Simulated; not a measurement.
# Nudged elastic band run: CH5ClSn

Input file:

```yaml
crystal:
  periodic: [false, false, false]
  atoms:
    - { symbol: Sn, position_ang: [0.487878, 0.094482, 0.029565] }
    - { symbol: C, position_ang: [1.055315, -0.042296, 2.110204] }
    - { symbol: H, position_ang: [0.146307, -0.147975, 2.731455] }
    - { symbol: H, position_ang: [1.706167, -0.924771, 2.255218] }
    - { symbol: H, position_ang: [1.602109, 0.874094, 2.406365] }
    - { symbol: H, position_ang: [1.845346, 0.153921, -1.04117] }
    - { symbol: H, position_ang: [-0.633839, 1.373662, -0.283821] }
    - { symbol: Cl, position_ang: [-0.666482, -1.927918, -0.492615] }
basis:
  gaussian: { orbitals: def2-SVP }
hamiltonian:
  xc: pbe
neb:
  order_check: false
  images: 7
  f_tol: 0.05
  max_iterations: 60
  final_atoms:
    - { symbol: Sn, position_ang: [0.12104532, -0.15018533, -1.11565073] }
    - { symbol: C, position_ang: [1.51137616, 0.00562222, 1.87994925] }
    - { symbol: H, position_ang: [0.57816931, -0.57470385, 1.73704923] }
    - { symbol: H, position_ang: [2.24230177, -0.62033952, 2.42605252] }
    - { symbol: H, position_ang: [1.28686025, 0.92561846, 2.45048686] }
    - { symbol: H, position_ang: [1.96827052, 0.29074307, 0.90711346] }
    - { symbol: H, position_ang: [-0.68340375, 1.29474518, -0.37930542] }
    - { symbol: Cl, position_ang: [-1.48181859, -1.71830122, -0.19049416] }
  initial_path:
    images:
      - { positions_ang: [[0.487878, 0.094482, 0.029565], [1.055315, -0.042296, 2.110204], [0.146307, -0.147975, 2.731455], [1.706167, -0.924771, 2.255218], [1.602109, 0.874094, 2.406365], [1.845346, 0.153921, -1.04117], [-0.633839, 1.373662, -0.283821], [-0.666482, -1.927918, -0.492615]] }
      - { positions_ang: [[0.36813067, 0.07444023, 0.0208713], [1.14001882, -0.03519193, 2.05587755], [0.207246, -0.19184261, 2.61129101], [1.81852502, -0.87669063, 2.25682192], [1.60828974, 0.90581439, 2.37418337], [1.85747541, 0.11579225, -0.66750984], [-0.67533706, 1.39130498, -0.35656301], [-0.78154759, -1.93042768, -0.57977129]] }
      - { positions_ang: [[0.24838333, 0.05439847, 0.0121776], [1.22472263, -0.02808785, 2.0015511], [0.268185, -0.23571023, 2.49112702], [1.93088305, -0.82861026, 2.25842585], [1.61447047, 0.93753478, 2.34200173], [1.86960481, 0.07766351, -0.29384969], [-0.71683511, 1.40894795, -0.42930503], [-0.89661318, -1.93293737, -0.66692759]] }
      - { positions_ang: [[0.128636, 0.0343567, 0.0034839], [1.30942645, -0.02098378, 1.94722465], [0.32912399, -0.27957784, 2.37096303], [2.04324107, -0.78052989, 2.26002977], [1.62065121, 0.96925517, 2.3098201], [1.88173422, 0.03953476, 0.07981047], [-0.75833317, 1.42659093, -0.50204704], [-1.01167878, -1.93544705, -0.75408388]] }
      - { positions_ang: [[0.00888866, 0.01431493, -0.0052098], [1.39413026, -0.0138797, 1.8928982], [0.39006299, -0.32344545, 2.25079904], [2.1555991, -0.73244951, 2.26163369], [1.62683195, 1.00097555, 2.27763846], [1.89386363, 0.00140602, 0.45347063], [-0.79983122, 1.4442339, -0.57478905], [-1.12674437, -1.93795674, -0.84124017]] }
      - { positions_ang: [[0.03692783, -0.02681013, -0.28282003], [1.42344174, -0.00900422, 1.88966096], [0.43708957, -0.38626005, 2.12236159], [2.17727476, -0.70442201, 2.3027384], [1.54183902, 0.98213628, 2.32085056], [1.91246535, 0.07374028, 0.56688134], [-0.77072436, 1.40686172, -0.52591815], [-1.21551292, -1.88304286, -0.67855367]] }
      - { positions_ang: [[0.06496699, -0.0679352, -0.56043026], [1.45275321, -0.00412874, 1.88642372], [0.48411615, -0.44907465, 1.99392413], [2.19895043, -0.67639452, 2.34384311], [1.4568461, 0.96329701, 2.36406266], [1.93106707, 0.14607454, 0.68029205], [-0.74161749, 1.36948954, -0.47704724], [-1.30428148, -1.82812898, -0.51586717]] }
      - { positions_ang: [[0.09300615, -0.10906027, -0.83804049], [1.48206469, 0.00074674, 1.88318648], [0.53114273, -0.51188925, 1.86548668], [2.2206261, -0.64836702, 2.38494781], [1.37185318, 0.94445773, 2.40727476], [1.9496688, 0.21840881, 0.79370276], [-0.71251062, 1.33211736, -0.42817633], [-1.39305003, -1.7732151, -0.35318067]] }
      - { positions_ang: [[0.12104532, -0.15018533, -1.11565073], [1.51137616, 0.00562222, 1.87994925], [0.57816931, -0.57470385, 1.73704923], [2.24230177, -0.62033952, 2.42605252], [1.28686025, 0.92561846, 2.45048686], [1.96827052, 0.29074307, 0.90711346], [-0.68340375, 1.29474518, -0.37930542], [-1.48181859, -1.71830122, -0.19049416]] }
```

Run as:

```bash
$ dft run input.yaml --threads 1 --pin off --max-ram 2048MiB --backend cpu --events-out ev --progress --plain --runs-dir out
```

Output, in part (warnings, iteration lines, the closing report on the highest movable image, with atoms numbered from 0):

```
NEB end point (image 0): max|allowed force component| = 3.723e-3 eV/Å (the criterion of neb.relax_end_points is 1.000e-2)
NEB end point (image 8): max|allowed force component| = 1.654e-2 eV/Å (the criterion of neb.relax_end_points is 1.000e-2)
NEB iter   1: max|band force component| = 3.819e0 eV/Å  barrier→ = 4.4531 eV  barrier← = 4.6737 eV  Δτ_max = 0.2000 Å  (394 SCF iters)
NEB iter   2: max|band force component| = 2.585e0 eV/Å  barrier→ = 3.3292 eV  barrier← = 3.5498 eV  Δτ_max = 0.1901 Å  (217 SCF iters)
NEB iter   3: max|band force component| = 1.358e0 eV/Å  barrier→ = 2.6121 eV  barrier← = 2.8326 eV  Δτ_max = 0.2000 Å  (198 SCF iters)
NEB iter   4: max|band force component| = 1.050e0 eV/Å  barrier→ = 2.2451 eV  barrier← = 2.4657 eV  Δτ_max = 0.1459 Å  (190 SCF iters)
NEB iter   5: max|band force component| = 1.066e0 eV/Å  barrier→ = 2.2786 eV  barrier← = 2.4991 eV  Δτ_max = 0.0743 Å  (188 SCF iters)
NEB iter   6: max|band force component| = 5.950e-1 eV/Å  barrier→ = 2.1336 eV  barrier← = 2.3542 eV  CI = image 4  Δτ_max = 0.1525 Å  (190 SCF iters)
NEB iter   7: max|band force component| = 3.470e-1 eV/Å  barrier→ = 2.1421 eV  barrier← = 2.3627 eV  CI = image 4  Δτ_max = 0.0758 Å  (188 SCF iters)
NEB iter   8: max|band force component| = 3.455e-1 eV/Å  barrier→ = 2.1327 eV  barrier← = 2.3533 eV  CI = image 4  Δτ_max = 0.0351 Å  (185 SCF iters)
NEB iter   9: max|band force component| = 1.166e-1 eV/Å  barrier→ = 2.1287 eV  barrier← = 2.3493 eV  CI = image 4  Δτ_max = 0.0200 Å  (192 SCF iters)
NEB iter  10: max|band force component| = 6.861e-2 eV/Å  barrier→ = 2.1268 eV  barrier← = 2.3473 eV  CI = image 4  Δτ_max = 0.0108 Å  (186 SCF iters)
NEB iter  11: max|band force component| = 3.112e-2 eV/Å  barrier→ = 2.1266 eV  barrier← = 2.3471 eV  CI = image 4  Δτ_max = 0.0000 Å  (374 SCF iters)
Total energy: -19459.41127972 eV, -715.1201744670 hartree
Atom 0 at     0.403272     0.095938    -0.497968 Å, force    -0.017907     0.011103    -0.019478 eV/Å
Atom 1 at     1.147629     0.000599     1.867238 Å, force    -0.001487    -0.012960    -0.003777 eV/Å
Atom 2 at     0.221831    -0.462950     2.257364 Å, force     0.002921    -0.003797     0.016185 eV/Å
Atom 3 at     2.021828    -0.638983     2.083767 Å, force    -0.003675    -0.002849     0.001429 eV/Å
Atom 4 at     1.298677     1.035741     2.222182 Å, force    -0.007606     0.004621    -0.009425 eV/Å
Atom 5 at     1.986471    -0.156937     0.102659 Å, force     0.027838    -0.002072     0.007799 eV/Å
Atom 6 at    -0.566604     1.436828    -0.012671 Å, force    -0.001993     0.003750    -0.000045 eV/Å
Atom 7 at    -0.970302    -1.857037    -0.307371 Å, force     0.001909     0.002205     0.007313 eV/Å
Dipole moment:     0.326600     0.403559     0.072536 e Å
```

The forces met the threshold. Neighbouring images differ by up to 1.2 eV, so the band resolves the path poorly. A vibrational analysis at the climbing image gives one clearly imaginary mode, 966i cm⁻¹: a first-order saddle point. The orbitals stay closed-shell, which can raise the energy where a bond breaks towards radicals; this wasn't checked here.

Final band (atoms are numbered from 1 in the order of the input):

```tsv
image	path coordinate (Å)	energy (eV)	Sn1–C2 (Å)	Sn1–H6 (Å)	C2–H6 (Å)
0	0.00	0.00	2.16	1.73	3.25
1	0.53	0.00	2.16	1.73	3.25
2	1.07	0.23	2.13	1.72	2.86
3	1.60	1.16	2.18	1.68	2.39
4	2.14	2.13	2.48	1.71	1.96
5	2.66	1.08	2.64	1.89	1.42
6	3.17	-0.13	3.00	2.27	1.13
7	3.69	-0.21	3.27	2.63	1.11
8	4.21	-0.22	3.31	2.77	1.11
```

Run time: 3.1 min on 1 thread of Arm Neoverse V2, on a shared host, peak memory 0.14 GiB.
